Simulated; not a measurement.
`C[O][Mo]([CH3])(=[O])=[S]`, 12 atoms. Charge 0, multiplicity 1. Correlated methods include outer-core shells of Mo, which these sets cover unevenly. Mo takes the def2 core potential. All runs use 4 threads of an Arm Neoverse V2 on a shared host. Correlated methods freeze the cores.

**Question.** Give the basis size and wall time and peak host memory of each of these runs. RKS CAM-B3LYP-D4/def2-TZVPP energy; RKS PBE0-D4/def2-SVP energy; RKS revPBE-D4/def2-TZVPP energy; RKS PBE0-D4/def2-QZVPP energy; RHF-MP2/def2-TZVPP energy; RHF-CCSD(T)/def2-SVP energy; RHF-MP2/def2-QZVPP energy; direct RPA on PBE orbitals/def2-TZVPP energy; RKS ωB97M-V/def2-SVP energy; RKS PBE0-D4/def2-TZVP relaxation (16 steps); RKS B97M-V/def2-TZVPP energy; RKS ωB97M-V/def2-QZVPP energy. (An estimate is asked.)

**Answer.** Computed: Other jobs shared the machine, so times are rough.

| level | job | functions | wall time | peak host memory (GiB) |
| --- | --- | --- | --- | --- |
| RKS PBE0-D4/def2-SVP | energy | 135 | 1.7 s | 0.37 |
| RKS revPBE-D4/def2-TZVPP | energy | 306 | 3.2 s | 0.48 |
| RKS CAM-B3LYP-D4/def2-TZVPP | energy | 306 | 6 s | 1.1 |
| RKS ωB97M-V/def2-SVP | energy | 135 | 8 s | 0.52 |
| RHF-MP2/def2-TZVPP | energy | 306 | 8.5 s | 0.96 |
| direct RPA on PBE orbitals/def2-TZVPP | energy | 306 | 11 s | 0.99 |
| RKS PBE0-D4/def2-QZVPP | energy | 559 | 12 s | 2.5 |
| RKS B97M-V/def2-TZVPP | energy | 306 | 15 s | 0.61 |
| RKS ωB97M-V/def2-QZVPP | energy | 559 | 29 s | 3 |
| RHF-CCSD(T)/def2-SVP | energy | 135 | 30 s | 1.1 |
| RHF-MP2/def2-QZVPP | energy | 559 | 42 s | 4.3 |
| RKS PBE0-D4/def2-TZVP | relaxation (16 steps) | 237 | 79 s | 0.77 |
